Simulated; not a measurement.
Problem. The mean radii <r> (bohr) of the occupied orbitals of an atom or ion are listed with their occupations. Method: Dirac Kohn-Sham, RPBE, spin-unpolarised, spherical densities, finite nucleus; Fermi nuclear charge, rms radius of each element as measured or else 0.836 A^(1/3) + 0.57 fm; computed with a radial shooting solver on a logarithmic mesh with Libxc functionals.

orbital  occ.       <r>
1s1/2       2  0.009825
2s1/2       2   0.04027
2p1/2       2   0.03121
2p3/2       4   0.04461
3s1/2       2    0.1068
3p1/2       2   0.09862
3p3/2       4    0.1225
3d3/2       4    0.1044
3d5/2       6    0.1109
4s1/2       2    0.2292
4p1/2       2    0.2246
4p3/2       4    0.2681
4d3/2       4    0.2595
4d5/2       6    0.2710
4f5/2       6    0.2503
4f7/2       8    0.2557
5s1/2       2    0.4540
5p1/2       2    0.4611
5p3/2       4    0.5467
5d3/2       4    0.5783
5d5/2       6    0.6040
6s1/2       2    0.9309
6p1/2       2    0.9942
5f5/2       6    0.7030
5f7/2       8    0.7201
6p3/2       4     1.232
6d3/2       4     1.665
7s1/2       2     2.463
6d5/2       6     1.825

Name the element and its charge. Open shells, if any, fill j = l - 1/2 first.

Solution. Z = 112, copernicium, charge 0: Cn in [Rn] 5f14 6d10 7s2. The 1s radius gives Z: for a bare nucleus <r> = (2 gamma + 1)/(2Z) with gamma = sqrt(1 - (Z/c)^2), 0.009609 bohr for Z = 112, and screening makes it slightly larger (0.009825 here). The occupations add up to 112, and the charge is Z minus that.

Time and hardware: the calculation behind this took 0.27 s (wall time) on one thread (processor not recorded).
